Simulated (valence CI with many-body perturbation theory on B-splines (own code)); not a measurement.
Values are calculated unless marked as measured or tabulated.
## Pa83+: magnetic and hyperfine properties of the levels

Level of theory: configuration interaction combined with many-body perturbation theory (CI+MBPT): six valence electrons over a frozen Dirac-Fock core [He], radial functions for each j: 9 s, 9 p, 8 d, 6 f, 3 g, 1 h, with the one-electron correlation potential Σ1 (screened to all orders), the two-electron term Σ2, the three-electron term Σ3, Breit, model QED; selected single and double excitations, second order for the rest, scaled by the run's own slope (own B-spline code, finite nucleus).

No measured spectrum was set against this ion. As an estimate, large intervals hold to a few tenths of a per cent, small ones and those within an open d or f shell to about a per cent. Among the levels kept, up to 1900 cm⁻¹ of a level comes from second order outside the variational space, and about a tenth of that is noise between levels of different J, which matters for small intervals.

A/g_I is the dipole constant over the nuclear g factor μ/I (μ in nuclear magnetons, uniformly magnetised nucleus), B/Q the quadrupole constant per barn. Both hold the static response of the core; the bare values leave it out. Large factors of s and p1/2 electrons are usually good to 5 to 10 %; those of open d and f shells near neutrality can be off by tens of per cent, and small factors of p3/2, d and f electrons come from cancelling terms and can be off by a factor of two or in sign, in half-filled shells by more. B is blank for J = 1/2, where it vanishes, and for nearly pure S terms. Energies count from the lowest level. Levels with J = 0 are left out.

Levels are named by their leading jj configuration (3d3/2^4 stands for four electrons in 3d with j = 3/2), which in mixed levels can hold well under half, so a name can repeat and another be missing. Letters in brackets count levels of one name in rising energy.

```
                             Level  E (× 10³ cm⁻¹)      g  A/g_I (MHz)  A/g_I bare  B/Q (MHz/b)  B/Q bare
        (2s^2 2p1/2^2 2p3/2^2) J=2            0.00  1.282      1620000     1650000        97100     97200
          (2s^2 2p1/2 2p3/2^3) J=1           30151  1.453     -3550000    -3500000     -1680000  -1680000
          (2s^2 2p1/2 2p3/2^3) J=2           30290  1.102      6830000     6830000     -3460000  -3460000
          (2s 2p1/2^2 2p3/2^3) J=2           34758  1.441     1.73e+07    1.72e+07     -3340000  -3340000
          (2s 2p1/2^2 2p3/2^3) J=1           35684  1.127    -1.42e+07   -1.39e+07     -1510000  -1520000
            (2s 2p1/2 2p3/2^4) J=1           65419  1.245     4.36e+07    4.33e+07      -153000   -154000
       (2s^2 2p1/2^2 2p3/2 3s) J=2          105010  1.457      5850000     5840000      3330000   3340000
       (2s^2 2p1/2^2 2p3/2 3s) J=1          105110  1.112     -2580000    -2510000      1680000   1680000
    (2s^2 2p1/2^2 2p3/2 3p1/2) J=1          106400  1.444       364000      409000      1660000   1660000
    (2s^2 2p1/2^2 2p3/2 3p1/2) J=2          106410  1.124      2900000     2910000      3300000   3310000
    (2s^2 2p1/2^2 2p3/2 3p3/2) J=3          115080  1.298      1060000     1080000      4370000   4370000
    (2s^2 2p1/2^2 2p3/2 3p3/2) J=1          115090  1.304      1050000     1080000     -1740000  -1740000
    (2s^2 2p1/2^2 2p3/2 3p3/2) J=2          115400  1.295      1060000     1080000        43600     43700
    (2s^2 2p1/2^2 2p3/2 3d3/2) J=2          116340  1.020       953000      970000         -139      -118
    (2s^2 2p1/2^2 2p3/2 3d3/2) J=3          116420  1.039       951000      968000      3490000   3500000
    (2s^2 2p1/2^2 2p3/2 3d3/2) J=1          116470  1.042       950000      966000     -1400000  -1410000
    (2s^2 2p1/2^2 2p3/2 3d5/2) J=4          118350  1.219       670000      682000      3510000   3520000
    (2s^2 2p1/2^2 2p3/2 3d5/2) J=2          118480  1.199       222000      225000     -2320000  -2320000
    (2s^2 2p1/2^2 2p3/2 3d5/2) J=3          118630  1.200       547000      557000      -678000   -678000
    (2s^2 2p1/2^2 2p3/2 3d5/2) J=1          118780  1.089     -1060000    -1080000       385000    386000
   (2s^2 2p1/2 2p3/2^2 3s) J=2 [a]          135050  1.561      2340000     2340000       137000    137000
   (2s^2 2p1/2 2p3/2^2 3s) J=1 [a]          135180  1.279     -7800000    -7700000        35900     35900
       (2s^2 2p1/2 2p3/2^2 3s) J=3          135230  1.278      7950000     7930000        -6600     -6620
   (2s^2 2p1/2 2p3/2^2 3s) J=2 [b]          135340  0.996      4110000     4150000       -36600    -36700
   (2s^2 2p1/2 2p3/2^2 3s) J=1 [b]          135900  1.277     2.05e+07    2.04e+07       -18200    -18300
(2s^2 2p1/2 2p3/2^2 3p1/2) J=1 [a]          136400  1.615     -4840000    -4770000        53900     54000
(2s^2 2p1/2 2p3/2^2 3p1/2) J=2 [a]          136450  1.172      2930000     2950000        10200     10200
    (2s^2 2p1/2 2p3/2^2 3p1/2) J=3          136570  1.056      5970000     5980000       -26600    -26700
(2s^2 2p1/2 2p3/2^2 3p1/2) J=2 [b]          137080  1.276      2540000     2570000        81700     81800
(2s^2 2p1/2 2p3/2^2 3p1/2) J=1 [b]          137180  0.609     1.46e+07    1.46e+07        -4340     -4340
       (2s 2p1/2^2 2p3/2^2 3s) J=3          139040  1.506     1.50e+07    1.49e+07       255000    256000
   (2s 2p1/2^2 2p3/2^2 3s) J=2 [a]          139380  1.340     1.48e+07    1.47e+07       131000    131000
```

Q: Take the isotope of mass number 231, with I = 3/2, μ = 1.99 μN and Q = -1.72 b. What is the hyperfine structure of (2s 2p1/2^2 2p3/2^3) J=1?

A: From the table A = -1.88e+07 MHz, B = 2600000 MHz. Shifts from the centre of gravity in MHz: F = 1/2: 5.02e+07, F = 3/2: 1.62e+07, F = 5/2: -2.76e+07.

The calculation behind this took 7.2 min (wall time) on one thread of Intel Xeon at 2.3 GHz. The host was shared with other jobs, which can slow a run.
